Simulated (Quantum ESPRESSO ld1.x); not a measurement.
Charge is removed step by step from the 6s1/2 level of Po, starting from [Hg] 6p4. Calculated with ld1.x of Quantum ESPRESSO 7.5: Dirac Kohn-Sham, LDA (Slater exchange, VWN5 correlation), spin-unpolarised, spherical densities, point nucleus; open shells fill j = l - 1/2 first.

| removed (e) | E - E(0) (eV) | eigenvalue (eV) | E minus straight line (eV) |
|---|---|---|---|
| 0 | 0.000 | -16.720 | 0.000 |
| 0.125 | 2.157 | -17.799 | -0.493 |
| 0.25 | 4.451 | -18.899 | -0.850 |
| 0.375 | 6.883 | -20.019 | -1.069 |
| 0.5 | 9.456 | -21.158 | -1.146 |
| 0.625 | 12.173 | -22.314 | -1.080 |
| 0.75 | 15.035 | -23.486 | -0.868 |
| 0.875 | 18.045 | -24.673 | -0.509 |
| 1 | 21.204 | -25.875 | 0.000 |

Removing the whole electron costs 21.204 eV by Delta-SCF, against 16.720 eV from minus the eigenvalue at the starting occupation. Slater's transition state (half an electron removed) gives 21.158 eV. Integrating minus the eigenvalue over the occupation (Janak's theorem) gives 21.204 eV. The mean slope of the eigenvalue, de/dn, is 9.16 eV per electron.

Time and hardware: 9 timed runs behind this needed 1.4 to 1.9 s of wall time each (median 1.5 s), on one thread (processor not recorded).
